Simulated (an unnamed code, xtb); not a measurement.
# Ranking isomers of CH5B3+

9 gas-phase structures of CH5B3+, found in a search over its isomers (lower ones may exist). Each was relaxed with GFN2-xTB:

A. a doublet given by its coordinates
B. the doublet with the links of `[BH+][CH]BB`
C. the doublet with the links of `B[B+][CH]B`
D. the doublet with the links of `[BH+][C](B)B`
E. the doublet with the links of `[BH+]B[B]C`
F. the doublet with the links of `BB[B+][CH2]`
G. the doublet with the links of `B[B+][B]C`
H. a doublet given by its coordinates
I. the doublet with the links of `[BH+][B]CB`

H (Å):

```xyz
9

C     0.2154   -0.5432    0.2991
B    -1.1805   -0.3131    1.1939
B     0.4314    0.2456    1.5601
B    -0.5166   -1.7858    0.6267
H    -2.3063   -0.0344    1.1089
H     1.2918    0.8927    1.9829
H    -0.6210    0.1286    2.3128
H     0.6287   -0.3296   -0.6770
H    -0.7114   -2.9166    0.5346
```

Close contacts (Å): C1–B2 1.67, C1–B3 1.50, C1–B4 1.48, B2–B3 1.74, B2–B4 1.71, C1–H8 1.08, B2–H5 1.16, B2–H7 1.33, B3–H6 1.16, B3–H7 1.30, B4–H9 1.15.

A (Å):

```xyz
9

C    -0.5809    1.2451   -0.1527
B    -1.7032    2.0809   -0.1615
B     0.2411    0.2473   -0.9593
B     0.6148    0.7619    0.7202
H    -2.6168    2.7713   -0.1394
H     0.0991   -0.1479   -2.0382
H     1.1977   -0.1464   -0.2759
H     0.3722    0.1168    1.6789
H     1.4504    1.5468    1.0023
```

Close contacts (Å): C1–B2 1.40, C1–B3 1.52, C1–B4 1.56, B3–B4 1.80, B2–H5 1.15, B3–H6 1.16, B3–H7 1.24, B4–H7 1.47, B4–H8 1.18, B4–H9 1.18.

Question: Make a reasoned guess at their ranking by r2SCAN-D4/def2-SVP single-point energy.

Answer: Calculated order at r2SCAN-D4/def2-SVP: H (0.0), E (36.7), A (74.7), D (88.2), G (106.1), B (117.8), C (128.5), I (138.3), F (162.3) kJ/mol.

Energies above the lowest of each column, in kJ/mol; the last columns are at B3LYP/6-31G* geometries and were run for some of them only (a dash: not run or not comparable):

| structure | GFN2-xTB | HF/STO-3G | r2SCAN-D4/def2-SVP | B3LYP/6-31G* | CCSD(T)/def2-SVP + ΔMP2/def2-TZVPP |
| --- | --- | --- | --- | --- | --- |
| H | 6.6 | 127.4 | 0.0 | 0.0 | 0.0 |
| E | 40.9 | 29.1 | 36.7 | 4.4 | 28.2 |
| A | 19.0 | 139.7 | 74.7 | 54.7 | – |
| D | 0.0 | 0.0 | 88.2 | – | – |
| G | 53.8 | 72.8 | 106.1 | – | – |
| B | 36.6 | 69.3 | 117.8 | – | – |
| C | 45.6 | 47.2 | 128.5 | – | – |
| I | 80.7 | 91.6 | 138.3 | – | – |
| F | 87.3 | 97.8 | 162.3 | – | – |

CCSD(T)/def2-SVP + ΔMP2/def2-TZVPP puts H lowest of those it was run on; GFN2-xTB picks D, HF/STO-3G picks D. Some further structures that were screened fall inside this span and aren't listed. Flexible structures stand in one conformer each, not always the lowest. Frequencies (B3LYP/6-31G*) were run for E, H alone. Open shells are spin-unrestricted. ΔMP2 is the change of the MP2 energy from the smaller to the larger basis.

Over these structures GFN2-xTB departs from r2SCAN-D4/def2-SVP by 26.5 kJ/mol on average once a common shift is removed. The r2SCAN-D4/def2-SVP energy: about 5.4 s on a shared host (unnamed code, xtb 6.7.1 (Pople sets with spherical d functions)).

Hardware for the timed runs behind this: one thread of Arm Neoverse N1. The machines were shared with other jobs. The unnamed code was a development build.
